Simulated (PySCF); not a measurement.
Input for PySCF:
```python
from pyscf import gto, scf, dft

mol = gto.Mole()
mol.atom = '''
    C     0.92633296    0.99894367    0.07945895
    N    -0.28794801    1.46004334    0.01744862
    C    -1.35421075    0.54827475   -0.03509731
    C    -0.82389225   -0.95594038   -0.06723824
    N     0.37961576   -1.28512307   -0.03982425
    C     1.19779256   -0.23024073    0.08329426
    H    -2.29752713    0.64726971   -0.05878009
    H    -1.57804554   -1.74382722   -0.12195345
    H     2.33414696   -0.69010599   -0.04627422
'''
mol.basis = 'sto-3g'
mol.spin = 1
mol.verbose = 3
mol.build()

mf = dft.UKS(mol)
mf.xc = 'pbe0'
mf.kernel()
g = mf.nuc_grad_method()
grad = g.kernel()
```

What does this run give for the <S^2>, Mulliken (on the basis functions themselves) charges in atom order, number of basis functions, total energy, dipole moment, HOMO energy?


- <S^2>: 0.758
- Mulliken (on the basis functions themselves) charges in atom order: C1 0.06, N2 -0.18, C3 -0.01, C4 0.03, N5 -0.22, C6 0.01, H7 0.14, H8 0.10, H9 0.08
- number of basis functions: 33
- total energy: -259.9041 Eh
- dipole moment: 1.59 D
- HOMO energy: -4.38 eV

These values belong to the state on which the SCF converged, which isn't shown to be the lowest.
